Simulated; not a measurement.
Isolated molecules relaxed with PBE0-D4/def2-TZVP; ΔE leaves out vibrations. CBS: MP2 limit from def2 TZ/QZ plus the TZ coupled-cluster correction, frozen cores. This one scheme is used for every species. Functionals use def2-TZVPP. B3LYP here is the variant with VWN-RPA as its local correlation; programs differ in this. Each species was taken in one conformer, which may not be the lowest.

Consider the ligand exchange at the Si–N bond: `[AlH2][O]/C=N\[SiH3]` + `N#CO` → `N#CO[SiH3]` + `N=C[O][AlH2]`.

(1) Is it downhill or uphill in electronic energy at CCSD(T)/CBS, and by how much? (An estimate is asked.)

(2) What do these levels give: B3LYP-D4, ωB97X-V, ωB97M-V, B2PLYP, B3LYP, SCS-MP2/def2-TZVPP, CCSD/def2-TZVPP, HF/def2-QZVPP, MP2/def2-QZVPP, SCS-MP2/def2-QZVPP, HF/CBS(def2), CCSD/CBS(def2)? (Best estimate.)

Largest T1 diagnostic among the species: 0.015.

Results:

(1) Computed: Downhill: ΔE = -47.4 kJ/mol.

(2) The calculation gave: B3LYP-D4 -44.7, ωB97X-V -45.6, ωB97M-V -43.9, B2PLYP -48.3, B3LYP -48.7, SCS-MP2/def2-TZVPP -48.9, CCSD/def2-TZVPP -48.5, HF/def2-QZVPP -57.4, MP2/def2-QZVPP -46.5, SCS-MP2/def2-QZVPP -49.8, HF/CBS(def2) -57.6, CCSD/CBS(def2) -49.3 kJ/mol.

The D4 term adds +3.9 kJ/mol with B3LYP and +2.3 kJ/mol with PBE0; it sums over pairs of atoms, weighted by their polarisabilities, and B3LYP, whose exchange is more repulsive, gets the larger term. In def2-TZVPP, CCSD(T) changes the Hartree–Fock value by +9.3 kJ/mol (the triples alone add +1.9 kJ/mol) and MP2 changes it by +10.4 kJ/mol.

Wall times of runs on species here (4 to 11 atoms): PBE0-D4/def2-TZVPP single point (4 runs), 2.2 to 5.5 s each on 2 to 4 threads; B97M-V/def2-TZVPP single point (3 runs), 4.3 to 9 s each on 2 threads; CCSD(T)/def2-QZVPP single point, 18 s on one NVIDIA H100 GPU, with 2 threads; PBE0-D4/def2-TZVP vibrational analysis (3 runs), 22 to 99 s each on 2 threads. They ran on various AMD EPYC and Arm Neoverse processors. The hosts and some GPUs were shared, and the program was a development build.
